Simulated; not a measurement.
These are PBE-D3(BJ)/def2-SVP values and carry that method's errors. No frequencies were computed at this level.

Input:
```yaml
crystal:
  periodic: [false, false, false]
  atoms:
    - { symbol: Zn, position_ang: [-0.354649, -0.951994, -0.739976] }
    - { symbol: N, position_ang: [1.226492, -1.179802, 0.325532] }
    - { symbol: C, position_ang: [2.269277, -0.269465, -0.095114] }
    - { symbol: C, position_ang: [1.79129, -2.455601, 0.698153] }
    - { symbol: H, position_ang: [2.918656, -0.055082, 0.762174] }
    - { symbol: H, position_ang: [2.904012, -0.678837, -0.896322] }
    - { symbol: H, position_ang: [1.826484, 0.668945, -0.431039] }
    - { symbol: H, position_ang: [2.378175, -2.923001, -0.106882] }
    - { symbol: H, position_ang: [2.463035, -2.307763, 1.552616] }
    - { symbol: H, position_ang: [0.999111, -3.138196, 0.999589] }
    - { symbol: N, position_ang: [-1.44329, 0.629336, -0.732912] }
    - { symbol: C, position_ang: [-2.067202, 0.815749, 0.55905] }
    - { symbol: C, position_ang: [-2.349154, 1.012673, -1.790218] }
    - { symbol: H, position_ang: [-2.248407, 1.886249, 0.713074] }
    - { symbol: H, position_ang: [-3.035809, 0.300065, 0.650448] }
    - { symbol: H, position_ang: [-1.397816, 0.466167, 1.345981] }
    - { symbol: H, position_ang: [-3.30301, 0.464461, -1.765497] }
    - { symbol: H, position_ang: [-2.579725, 2.080081, -1.687095] }
    - { symbol: H, position_ang: [-1.877079, 0.856361, -2.758185] }
basis:
  gaussian: { orbitals: def2-svp }
hamiltonian:
  xc: pbe
  dispersion: d3bj
relax:
  max_steps: 150
```

Output:

```
Functional definition: PBE
2030 factors; their error is unknown
mean field evaluation 1: about -55685.6679 eV, gradient 1.1e2 eV
mean field evaluation 2: about -55549.6852 eV, gradient 2.4e2 eV
mean field evaluation 4: about -55711.6436 eV, gradient 2.6e1 eV
mean field evaluation 8: about -55712.9726 eV, gradient 4.2e-1 eV
mean field evaluation 16: about -55712.8638 eV, gradient 1.4e-3 eV
mean field -55712.86381467 eV, -2047.4099816537 hartree, gradient 1.8e-5 eV, S^2 0.000000; 0 other end points of the search recorded, 0 dependent functions left out
reference -55712.86386022 eV, -2047.4099833276 hartree; 40, 40 occupied and 135, 135 virtual orbitals, 2030 factors
relax step   1: F+E_penalty+E_count = -55713.27952634 eV  Δ(F+E_penalty+E_count) = +0.000e0 eV  max|allowed force component| = 1.013e0 eV/Å  Δτ_max = 0.0000 Å  (31 SCF iters, accepted)
these checks for a lower state are left out or cut short: starts, cluster_reference, orbital_swaps, neighbouring_geometries, increment
2030 factors; their error is unknown
mean field -55713.13074339 eV, -2047.4197911031 hartree, gradient 3.0e-5 eV, S^2 0.000000; 0 other end points of the search recorded, 0 dependent functions left out
reference -55713.13078904 eV, -2047.4197927810 hartree; 40, 40 occupied and 135, 135 virtual orbitals, 2030 factors
relax step   2: F+E_penalty+E_count = -55713.53806267 eV  Δ(F+E_penalty+E_count) = -2.585e-1 eV  max|allowed force component| = 7.994e-1 eV/Å  Δτ_max = 0.1246 Å  (33 SCF iters, accepted)
these checks for a lower state are left out or cut short: starts, cluster_reference, orbital_swaps, neighbouring_geometries, increment
2030 factors; their error is unknown
mean field evaluation 32: about -55713.2988 eV, gradient 5.0e-3 eV
mean field -55713.29881013 eV, -2047.4259674419 hartree, gradient 3.0e-5 eV, S^2 0.000000; 0 other end points of the search recorded, 0 dependent functions left out
reference -55713.29885540 eV, -2047.4259691058 hartree; 40, 40 occupied and 135, 135 virtual orbitals, 2030 factors
relax step   3: F+E_penalty+E_count = -55713.70513011 eV  Δ(F+E_penalty+E_count) = -1.671e-1 eV  max|allowed force component| = 5.232e-1 eV/Å  Δτ_max = 0.1988 Å  (32 SCF iters, accepted)
these checks for a lower state are left out or cut short: starts, cluster_reference, orbital_swaps, neighbouring_geometries, increment
2030 factors; their error is unknown
mean field -55713.37965931 eV, -2047.4289385945 hartree, gradient 1.4e-5 eV, S^2 0.000000; 0 other end points of the search recorded, 0 dependent functions left out
reference -55713.37970475 eV, -2047.4289402643 hartree; 40, 40 occupied and 135, 135 virtual orbitals, 2030 factors
relax step   4: F+E_penalty+E_count = -55713.78058965 eV  Δ(F+E_penalty+E_count) = -7.546e-2 eV  max|allowed force component| = 2.624e-1 eV/Å  Δτ_max = 0.2000 Å  (31 SCF iters, accepted)
these checks for a lower state are left out or cut short: starts, cluster_reference, orbital_swaps, neighbouring_geometries, increment
2030 factors; their error is unknown
mean field -55713.44737389 eV, -2047.4314270593 hartree, gradient 1.2e-5 eV, S^2 0.000000; 0 other end points of the search recorded, 0 dependent functions left out
reference -55713.44741901 eV, -2047.4314287177 hartree; 40, 40 occupied and 135, 135 virtual orbitals, 2030 factors
relax step   5: F+E_penalty+E_count = -55713.84567228 eV  Δ(F+E_penalty+E_count) = -6.508e-2 eV  max|allowed force component| = 1.313e-1 eV/Å  Δτ_max = 0.2000 Å  (30 SCF iters, accepted)
these checks for a lower state are left out or cut short: starts, cluster_reference, orbital_swaps, neighbouring_geometries, increment
2030 factors; their error is unknown
mean field -55713.48092206 eV, -2047.4326599321 hartree, gradient 1.1e-5 eV, S^2 0.000000; 0 other end points of the search recorded, 0 dependent functions left out
reference -55713.48096719 eV, -2047.4326615904 hartree; 40, 40 occupied and 135, 135 virtual orbitals, 2030 factors
relax step   6: F+E_penalty+E_count = -55713.87737807 eV  Δ(F+E_penalty+E_count) = -3.171e-2 eV  max|allowed force component| = 1.756e-1 eV/Å  Δτ_max = 0.1950 Å  (30 SCF iters, accepted)
these checks for a lower state are left out or cut short: starts, cluster_reference, orbital_swaps, neighbouring_geometries, increment
2030 factors; their error is unknown
mean field -55713.49042722 eV, -2047.4330092402 hartree, gradient 1.0e-5 eV, S^2 0.000000; 0 other end points of the search recorded, 0 dependent functions left out
reference -55713.49047232 eV, -2047.4330108977 hartree; 40, 40 occupied and 135, 135 virtual orbitals, 2030 factors
relax step   7: F+E_penalty+E_count = -55713.88698401 eV  Δ(F+E_penalty+E_count) = -9.606e-3 eV  max|allowed force component| = 1.717e-1 eV/Å  Δτ_max = 0.0919 Å  (30 SCF iters, accepted)
these checks for a lower state are left out or cut short: starts, cluster_reference, orbital_swaps, neighbouring_geometries, increment
2030 factors; their error is unknown
mean field evaluation 64: about -55713.5786 eV, gradient 2.2e0 eV
mean field -55713.49479965 eV, -2047.4331699239 hartree, gradient 8.4e-6 eV, S^2 0.000000; 0 other end points of the search recorded, 0 dependent functions left out
reference -55713.49484473 eV, -2047.4331715807 hartree; 40, 40 occupied and 135, 135 virtual orbitals, 2030 factors
relax step   8: F+E_penalty+E_count = -55713.89233802 eV  Δ(F+E_penalty+E_count) = -5.354e-3 eV  max|allowed force component| = 6.891e-2 eV/Å  Δτ_max = 0.0461 Å  (31 SCF iters, accepted)
these checks for a lower state are left out or cut short: starts, cluster_reference, orbital_swaps, neighbouring_geometries, increment
2030 factors; their error is unknown
mean field -55713.49536078 eV, -2047.4331905450 hartree, gradient 8.6e-6 eV, S^2 0.000000; 0 other end points of the search recorded, 0 dependent functions left out
reference -55713.49540588 eV, -2047.4331922027 hartree; 40, 40 occupied and 135, 135 virtual orbitals, 2030 factors
relax step   9: F+E_penalty+E_count = -55713.89305506 eV  Δ(F+E_penalty+E_count) = -7.170e-4 eV  max|allowed force component| = 7.250e-2 eV/Å  Δτ_max = 0.0237 Å  (32 SCF iters, accepted)
these checks for a lower state are left out or cut short: starts, cluster_reference, orbital_swaps, neighbouring_geometries, increment
2030 factors; their error is unknown
mean field -55713.49589910 eV, -2047.4332103280 hartree, gradient 9.1e-6 eV, S^2 0.000000; 0 other end points of the search recorded, 0 dependent functions left out
reference -55713.49594420 eV, -2047.4332119856 hartree; 40, 40 occupied and 135, 135 virtual orbitals, 2030 factors
relax step  10: F+E_penalty+E_count = -55713.89362415 eV  Δ(F+E_penalty+E_count) = -5.691e-4 eV  max|allowed force component| = 4.411e-3 eV/Å  Δτ_max = 0.0133 Å  (31 SCF iters, accepted)
these checks for a lower state are left out or cut short: starts, cluster_reference, orbital_swaps, neighbouring_geometries, increment
2030 factors; their error is unknown
mean field -55713.49601687 eV, -2047.4332146562 hartree, gradient 9.2e-6 eV, S^2 0.000000; 0 other end points of the search recorded, 0 dependent functions left out
reference -55713.49606199 eV, -2047.4332163143 hartree; 40, 40 occupied and 135, 135 virtual orbitals, 2030 factors
relax step  11: F+E_penalty+E_count = -55713.89375394 eV  Δ(F+E_penalty+E_count) = -1.298e-4 eV  max|allowed force component| = 5.698e-3 eV/Å  Δτ_max = 0.0150 Å  (31 SCF iters, accepted)
these checks for a lower state are left out or cut short: starts, cluster_reference, orbital_swaps, neighbouring_geometries, increment
2030 factors; their error is unknown
mean field evaluation 96: about -55713.4961 eV, gradient 2.9e-3 eV
mean field -55713.49613825 eV, -2047.4332191167 hartree, gradient 9.4e-6 eV, S^2 0.000000; 0 other end points of the search recorded, 0 dependent functions left out
reference -55713.49618339 eV, -2047.4332207757 hartree; 40, 40 occupied and 135, 135 virtual orbitals, 2030 factors
relax step  12: F+E_penalty+E_count = -55713.89387380 eV  Δ(F+E_penalty+E_count) = -1.199e-4 eV  max|allowed force component| = 6.265e-3 eV/Å  Δτ_max = 0.0253 Å  (30 SCF iters, accepted)
these checks for a lower state are left out or cut short: starts, cluster_reference, orbital_swaps, neighbouring_geometries, increment
2030 factors; their error is unknown
mean field -55713.49620293 eV, -2047.4332214936 hartree, gradient 9.7e-6 eV, S^2 0.000000; 0 other end points of the search recorded, 0 dependent functions left out
reference -55713.49624808 eV, -2047.4332231529 hartree; 40, 40 occupied and 135, 135 virtual orbitals, 2030 factors
relax step  13: F+E_penalty+E_count = -55713.89392360 eV  Δ(F+E_penalty+E_count) = -4.979e-5 eV  max|allowed force component| = 4.217e-3 eV/Å  Δτ_max = 0.0155 Å  (31 SCF iters, accepted)
2030 factors; their error is unknown
mean field evaluation 128: about -55713.4962 eV, gradient 1.5e-5 eV
mean field -55713.49620293 eV, -2047.4332214936 hartree, gradient 2.7e-5 eV, S^2 0.000000; 1 other end points of the search recorded, 0 dependent functions left out
reference -55713.49624808 eV, -2047.4332231529 hartree; 40, 40 occupied and 135, 135 virtual orbitals, 2030 factors
Total energy: -55713.89396875 eV, -2047.4478391178 hartree
Atom 0 at    -0.095420    -0.241982    -0.171571 Å, force    -0.000429    -0.001986    -0.001300 eV/Å
Atom 1 at     1.517076    -1.021495     0.113958 Å, force     0.000991    -0.002823     0.003680 eV/Å
Atom 2 at     2.768148    -0.315303    -0.016934 Å, force    -0.000572     0.002565    -0.000228 eV/Å
Atom 3 at     1.676807    -2.436427     0.345151 Å, force    -0.000068     0.002411     0.001809 eV/Å
Atom 4 at     3.407441    -0.412489     0.899311 Å, force    -0.002300    -0.000385    -0.002014 eV/Å
Atom 5 at     3.393828    -0.688302    -0.870791 Å, force    -0.000091     0.001207     0.000755 eV/Å
Atom 6 at     2.606949     0.770232    -0.183562 Å, force     0.000247    -0.004217     0.001034 eV/Å
Atom 7 at     2.227355    -2.956011    -0.483456 Å, force    -0.000299    -0.000136     0.000961 eV/Å
Atom 8 at     2.255744    -2.649944     1.281590 Å, force    -0.000900     0.000462    -0.003482 eV/Å
Atom 9 at     0.695435    -2.944272     0.450321 Å, force     0.002407     0.001013    -0.000264 eV/Å
Atom 10 at    -1.689981     0.585178    -0.421850 Å, force    -0.001158     0.003216    -0.003399 eV/Å
Atom 11 at    -2.489867     1.099236     0.663049 Å, force     0.001576     0.000159     0.002098 eV/Å
Atom 12 at    -2.349248     0.650282    -1.703336 Å, force     0.001731     0.002260     0.001585 eV/Å
Atom 13 at    -2.770959     2.173942     0.509490 Å, force     0.001146    -0.002834    -0.000392 eV/Å
Atom 14 at    -3.455906     0.543600     0.796299 Å, force     0.000818     0.000690     0.000833 eV/Å
Atom 15 at    -1.947848     1.043107     1.630113 Å, force    -0.001623     0.000313    -0.004164 eV/Å
Atom 16 at    -3.305689     0.063803    -1.734311 Å, force     0.000492     0.000642    -0.000500 eV/Å
Atom 17 at    -2.622123     1.700636    -1.986029 Å, force    -0.000234    -0.003475     0.001016 eV/Å
Atom 18 at    -1.701349     0.256555    -2.514065 Å, force    -0.001734     0.000917     0.001971 eV/Å
Dipole moment:    -0.005924    -0.015534    -0.011536 e Å
```

Cost: very roughly 100 core-seconds.
